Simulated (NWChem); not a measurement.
Species: GaH$_{5}$O; SMILES of its parts O.[GaH3]

```xyz
7

Ga    -0.0261    -0.4927     0.0193
H      1.4699    -0.5699    -0.4937
H     -0.2747    -0.5841     1.5803
H     -1.1968    -0.8503    -0.9676
O     -0.1173     1.6861    -0.0436
H      0.7341     2.0419    -0.3280
H     -0.2661     2.0347     0.8445
```
Atoms are numbered in this order, from 1.

Results from NWChem. Pople sets run with spherical d functions. The geometry was optimised at PBE0/def2-SVP. B3LYP is NWChem's, with the RPA form of VWN correlation. GIAO values for the isolated, static molecule; σ is the absolute isotropic shielding, δ = σ(reference) − σ with the isolated reference molecule computed at the same levels (1H: tetramethylsilane, 17O: water).

```csv
level,σ Ga1 (ppm),δ H2 (rotor mean) (ppm),δ O5 (ppm),δ H6 (ppm)
PBE/pcSseg-1,1346.4,5.17,8.6,1.68
B3LYP/6-31G*,1634.0,5.27,2.5,1.24
PBE0/pcSseg-1,1422.5,4.90,6.3,1.97
PBE0/pcSseg-2,1433.4,4.93,9.3,2.12
B3LYP/6-311G**,1413.4,5.28,8.9,___
```

Complete the blanks.


- B3LYP/6-311G**, δ H6 (ppm): 1.55
